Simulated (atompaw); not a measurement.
How hard is this cobalt PAW (atompaw) potential?

cobalt (Co), PAW, made with atompaw 4.2.0.5 (PBEsol, scalar-relativistic). Core [Ar], reference 3d8 4s1 4p0. Waves: 4s (bound); 4s channel at 0.35 Ry; 4p (bound, empty); 4p channel at 0.85 Ry; 3d (bound); 3d channel at 0.35 Ry. Local part: troulliermartins scheme with l = 3 at 0 Ry, radius 2.00 bohr. Core correction: smooth core density matched at 1.95 bohr. Augmentation charge: besselshape compensation charge, radius 2.65 bohr; PAW radius 3.00 bohr; waves and projectors: bloechl.

The pseudo-atom Hamiltonian at the reference potential is diagonalised in spherical Bessel functions j_l(qr) that vanish at 20 bohr, with q² up to the cutoff. All-electron valence levels (Ry): 4s -0.3218, 4p -0.0557, 3d -0.3129.

Task: How do the lowest levels (Ry) of each channel move with the cutoff, and are there ghosts?

Result:

```
cutoff (Ry)     s #1     s #2     p #1     d #1    f #1    f #2  Σ f·Δε (mRy)
          8  -0.3178   0.0097  -0.0551  -0.1466  0.1106  0.2380        1334.4
         10  -0.3189   0.0096  -0.0553  -0.1953  0.1106  0.2380         943.8
         12  -0.3198   0.0095  -0.0554  -0.2306  0.1106  0.2380         660.5
         15  -0.3204   0.0094  -0.0555  -0.2574  0.1106  0.2380         445.8
         18  -0.3209   0.0091  -0.0556  -0.2858  0.1106  0.2380         218.2
         21  -0.3210  -0.0587  -0.0556  -0.2979  0.1106  0.2380         121.3
         30  -0.3890  -0.3211  -0.0556  -0.3108  0.1106  0.2380          17.4
         35  -0.3916  -0.3215  -0.0556  -0.3125  0.1106  0.2380           3.5
         40  -0.4067  -0.3217  -0.0556  -0.3129  0.1106  0.2380           0.4
         45  -0.4193  -0.3218  -0.0557  -0.3129  0.1106  0.2380           0.1
         50  -0.4324  -0.3218  -0.0557  -0.3129  0.1106  0.2380           0.1
        400  -0.4409  -0.3218  -0.0557  -0.3129  0.1106  0.2380           0.0
```

Result: ghost state, extra bound levels that the all-electron valence spectrum of the same l lacks: s at -6.0 eV (a true bound ghost makes a file unfit for plane-wave use); 10 mRy is reached at 35 Ry and 1 mRy at 40 Ry.

Run time: the atompaw run behind this took 8.1 s (wall time) on one thread (processor not recorded).
